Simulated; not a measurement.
Reactions of `[CH3][Ge][OH]`.

Computed with an electronic-structure code on PBE0-D4/def2-TZVP structures; ΔE is electronic, products minus reactants. CBS: MP2 limit from def2 TZ/QZ plus the TZ coupled-cluster correction, frozen cores. This one scheme is used for every species. Triplets are unrestricted, without spin–orbit coupling. For Br, Ge, Sc outer-core shells are correlated without core-valence functions, which leaves a few kJ/mol of doubt a bond. Scalar relativity is left out up to krypton. Each species was taken in one conformer, which may not be the lowest.

Task: Order these by ΔE at CCSD(T)/CBS, lowest first. (Estimate.)
A. `[CH3][Ge][OH]` + H₂ → `[CH3][GeH]` + H₂O
B. `[CH3][Ge][OH]` + HBr → `[CH3][Ge][Br]` + H₂O
C. `[CH3][Ge][OH]` + H–F → `[CH3][Ge][F]` + H₂O
D. `[CH3][Ge][OH]` + NH₃ → `[CH3][Ge][NH2]` + H₂O
E. `[CH3][Ge][OH]` → `[CH2]` (triplet) + `[OH][GeH]`
F. `[CH3][Ge][OH]` + CH₃SH → `C[S][Ge][OH]` + CH₄
G. `[CH3][Ge][OH]` + propane → `CCCC` + `[OH][GeH]`
H. `[CH3][Ge][OH]` + `[OH][Sc]([OH])[OH]` → `C[O][Sc]([OH])[OH]` + `[OH][GeH]`

Result: F (-1.30 eV), B (-0.58 eV), C (-0.28 eV), D (+0.08 eV), G (+0.44 eV), A (+0.78 eV), H (+0.97 eV), E (+4.96 eV).

Largest T1 diagnostic: 0.016, for `[OH][Sc]([OH])[OH]`.

Wall-clock times of runs on species here: PBE0-D4/def2-TZVP vibrational analysis (18 runs), 0.15 s to 3.1 min each. They ran on 2 to 4 threads of various AMD EPYC, Arm Neoverse and Intel Xeon processors (where recorded). Some shared hosts; development build.
